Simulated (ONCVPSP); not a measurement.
## Pseudopotential generation for Mo (Z = 42): ONCV, PBEsol, scalar-relativistic.

Input for ONCVPSP 4.0.1:

```
# ATOM AND REFERENCE CONFIGURATION
# atsym  z   nc   nv     iexc    psfile
  Mo 42.00    6    4  -116133      upf
#
#   n    l    f
    1    0    2.00
    2    0    2.00
    2    1    6.00
    3    0    2.00
    3    1    6.00
    3    2   10.00
    4    0    2.00
    4    1    6.00
    4    2    5.50
    5    0    0.50
#
# PSEUDOPOTENTIAL AND OPTIMIZATION
# lmax
    2
#
#   l,   rc,      ep,       ncon, nbas, qcut
    0    1.70    0.00    3    7    8.00
    1    1.65    0.00    3    8    9.90
    2    1.65    0.00    4    8   11.10
#
# LOCAL POTENTIAL
# lloc, lpopt,  rc(5),   dvloc0
    2    5    1.65    0.00
#
# VANDERBILT-KLEINMAN-BYLANDER PROJECTORs
# l, nproj, debl
    0    2    2.50
    1    2    3.90
    2    0    2.90
#
# MODEL CORE CHARGE
# icmod, fcfact, rcfact
    0    0.00    0.00
#
# LOG DERIVATIVE ANALYSIS
# epsh1, epsh2, depsh
   -4.00    5.00    0.02
#
# OUTPUT GRID
# rlmax, drl
    6.00    0.01
#
# TEST CONFIGURATIONS
# ncnf
    4
# nvcnf
#   n    l    f
    4
    4    0    2.00
    4    1    6.00
    4    2    5.00
    5    0    1.00
#
    4
    4    0    2.00
    4    1    6.00
    4    2    5.00
    5    0    0.00
#
    4
    4    0    2.00
    4    1    6.00
    4    2    4.00
    5    0    0.00
#
    4
    4    0    2.00
    4    1    6.00
    4    2    5.00
    5    0    0.50
#
```

Command:

```bash
oncvpsp.x < Mo.dat > Mo.out
```

The program printed (shortened: citation, most of the input echo, consistency checks and plot data are left out):

```
ONCVPSP  (Optimized Norm-Conservinng Vanderbilt PSeudopotential)
scalar-relativistic version 4.0.1

#   n    l    f        energy (Ha)
    1    0    2.00    -7.2797180E+02
    2    0    2.00    -1.0278157E+02
    2    1    6.00    -9.1898955E+01
    3    0    2.00    -1.7447630E+01
    3    1    6.00    -1.3882031E+01
    3    2   10.00    -8.0760018E+00
    4    0    2.00    -2.3205301E+00
    4    1    6.00    -1.3727518E+00
    4    2    5.50    -1.0949767E-01
    5    0    0.50    -1.3846353E-01

Reference configufation results
  iterations    29
  all-electron total energy (Ha)   -4.04642689D+03

Begin loop to  construct optimized pseudo wave functions
and semi-local pseudopoentials for all angular momenta

Calculating optimized projector #   1

 for l=   0

    Fraction of norm inside rc  0.927327
    Optimizing pswf for qcut=   7.99 a_B^-1,  ecut=  31.93 Ha
    Residual kinetic energy error=  3.60D-07 Ha

    Energy error per electron        Cutoff
         Ha          eV             Ha
         0.01000     0.27211       15.81
         0.00100     0.02721       20.67
         0.00010     0.00272       24.51
         0.00001     0.00027       27.55

Calculating optimized projector #   2

 for l=   0

    Fraction of norm inside rc  0.042049
    Optimizing pswf for qcut=   7.99 a_B^-1,  ecut=  31.93 Ha
    Residual kinetic energy error=  9.46D-08 Ha

    Energy error per electron        Cutoff
         Ha          eV             Ha
         0.01000     0.27211       10.76
         0.00100     0.02721       17.63
         0.00010     0.00272       22.47
         0.00001     0.00027       26.10

   Wellstate for l =  1  n =  6
     eigenvalue =   2.5272
     asymptotic potential =   3.0272
     half-point radius =  3.0537

Calculating optimized projector #   1

 for l=   1

    Fraction of norm inside rc  0.832824
    Optimizing pswf for qcut=   9.90 a_B^-1,  ecut=  49.01 Ha
    Residual kinetic energy error=  1.39D-08 Ha

    Energy error per electron        Cutoff
         Ha          eV             Ha
         0.01000     0.27211       16.86
         0.00100     0.02721       26.67
         0.00010     0.00272       33.16
         0.00001     0.00027       38.08

Calculating optimized projector #   2

 for l=   1

    Fraction of norm inside rc  0.109890
    Optimizing pswf for qcut=   9.90 a_B^-1,  ecut=  49.01 Ha
    Residual kinetic energy error=  2.69D-08 Ha

    Energy error per electron        Cutoff
         Ha          eV             Ha
         0.01000     0.27211       11.79
         0.00100     0.02721       27.61
         0.00010     0.00272       34.30
         0.00001     0.00027       39.49

Calculating optimized projector #   1

 for l=   2

    Fraction of norm inside rc  0.421811
    Optimizing pswf for qcut=  11.09 a_B^-1,  ecut=  61.47 Ha
    Residual kinetic energy error=  9.01D-09 Ha

    Energy error per electron        Cutoff
         Ha          eV             Ha
         0.01000     0.27211       15.65
         0.00100     0.02721       22.73
         0.00010     0.00272       30.19
         0.00001     0.00027       37.46

Construct Vanderbilt / Kleinmman-Bylander projectors

B matrix Hermiticity error, ll=   0
   1   2    1.8088E-04

  Orthonormal projector coefficients  9.2372E+00  8.8312E-01

B matrix Hermiticity error, ll=   1
   1   2   -4.6214E-04

  Orthonormal projector coefficients  6.1938E+00  6.2466E-01

Pseudoatom total energy  -67.961972

Diagnostic tests using Vanderbilt-Kleinman-Bylander pseudopotentials
  1 or more projectors used as specified by nproj input data

   l    rcore       rmatch      e in        delta e   norm test  slope test

   0   1.7088834   1.7607689  -2.3205301   0.0000028   1.0001362   1.0001322
   0   1.7088834   1.7607689  -0.1384635   0.0000035   1.0000452   1.0000316

   1   1.6585270   1.7088834  -1.3727518  -0.0000020   1.0000888   1.0001019
   1   1.6585270   1.7088834   2.5272482   0.0001050   1.0003026   1.0003026

   2   1.6585270   1.7088834  -0.1094977   0.0000015   1.0000028   0.9999997

 Testing for bound ghosts
   n   l    E NL Schr. Eq   E Basis Diag.   E Cutoff

   1   0       -2.320527       -2.320527     65.07
   2   0       -0.138460       -0.060387     65.07

   2   1       -1.372754       -1.372721    110.29

 Testing for highly-localized positive-energy ghosts
       l    <radius>/rc     E Basis Diag.   E Cutoff

Test configuration 0

   n   l     f        eae           eps        diff
   1   0  2.0000 -727.97179903
   2   0  2.0000 -102.78156881
   2   1  6.0000  -91.89895471
   3   0  2.0000  -17.44763028
   3   1  6.0000  -13.88203089
   3   2 10.0000   -8.07600175
   4   0  2.0000   -2.32053008   -2.32052724    2.84D-06
   4   1  6.0000   -1.37275180   -1.37275380   -2.00D-06
   4   2  5.5000   -0.10949767   -0.10949619    1.49D-06
   5   0  0.5000   -0.13846353   -0.13846001    3.52D-06

    Total energies and differences
      AE_ref= -4.04642689D+03  AE_tst= -4.04642689D+03  dif=  0.00D+00
      PS_ref= -6.79619715D+01  PS_tst= -6.79619715D+01  dif= -2.27D-13
      PSP excitation error=  2.27D-13

Test configuration 1

   n   l     f        eae           eps        diff
   1   0  2.0000 -728.01409776
   2   0  2.0000 -102.82691458
   2   1  6.0000  -91.94407071
   3   0  2.0000  -17.49243758
   3   1  6.0000  -13.92685075
   3   2 10.0000   -8.12104653
   4   0  2.0000   -2.36306370   -2.36280922    2.54D-04
   4   1  6.0000   -1.41323439   -1.41311618    1.18D-04
   4   2  5.0000   -0.13851641   -0.13852463   -8.21D-06
   5   0  1.0000   -0.15137819   -0.15135955    1.86D-05

    Total energies and differences
      AE_ref= -4.04642689D+03  AE_tst= -4.04643743D+03  dif= -1.05D-02
      PS_ref= -6.79619715D+01  PS_tst= -6.79725367D+01  dif= -1.06D-02
      PSP excitation error=  2.71D-05

Test configuration 2

   n   l     f        eae           eps        diff
   1   0  2.0000 -728.26218651
   2   0  2.0000 -103.07097337
   2   1  6.0000  -92.18839554
   3   0  2.0000  -17.73761717
   3   1  6.0000  -14.17201269
   3   2 10.0000   -8.36588715
   4   0  2.0000   -2.61121366   -2.61123969   -2.60D-05
   4   1  6.0000   -1.66278822   -1.66280935   -2.11D-05
   4   2  5.0000   -0.38273198   -0.38271495    1.70D-05

    Total energies and differences
      AE_ref= -4.04642689D+03  AE_tst= -4.04618367D+03  dif=  2.43D-01
      PS_ref= -6.79619715D+01  PS_tst= -6.77187454D+01  dif=  2.43D-01
      PSP excitation error= -1.18D-05

Test configuration 3

   n   l     f        eae           eps        diff
   1   0  2.0000 -728.69763070
   2   0  2.0000 -103.51078063
   2   1  6.0000  -92.62786221
   3   0  2.0000  -18.17523779
   3   1  6.0000  -14.60962477
   3   2 10.0000   -8.80393089
   4   0  2.0000   -3.03861187   -3.03831505    2.97D-04
   4   1  6.0000   -2.08379263   -2.08359747    1.95D-04
   4   2  4.0000   -0.76489285   -0.76482463    6.82D-05

    Total energies and differences
      AE_ref= -4.04642689D+03  AE_tst= -4.04561569D+03  dif=  8.11D-01
      PS_ref= -6.79619715D+01  PS_tst= -6.71508067D+01  dif=  8.11D-01
      PSP excitation error=  2.84D-05

Test configuration 4

   n   l     f        eae           eps        diff
   1   0  2.0000 -728.13213401
   2   0  2.0000 -102.94311111
   2   1  6.0000  -92.06038948
   3   0  2.0000  -17.60917660
   3   1  6.0000  -14.04358241
   3   2 10.0000   -8.23762899
   4   0  2.0000   -2.48132637   -2.48119748    1.29D-04
   4   1  6.0000   -1.53224605   -1.53218986    5.62D-05
   4   2  5.0000   -0.25565612   -0.25565156    4.56D-06
   5   0  0.5000   -0.25284582   -0.25283132    1.45D-05

    Total energies and differences
      AE_ref= -4.04642689D+03  AE_tst= -4.04633667D+03  dif=  9.02D-02
      PS_ref= -6.79619715D+01  PS_tst= -6.78717718D+01  dif=  9.02D-02
      PSP excitation error=  1.27D-05
```

The run took about 3.2 s on one core of a shared server CPU.
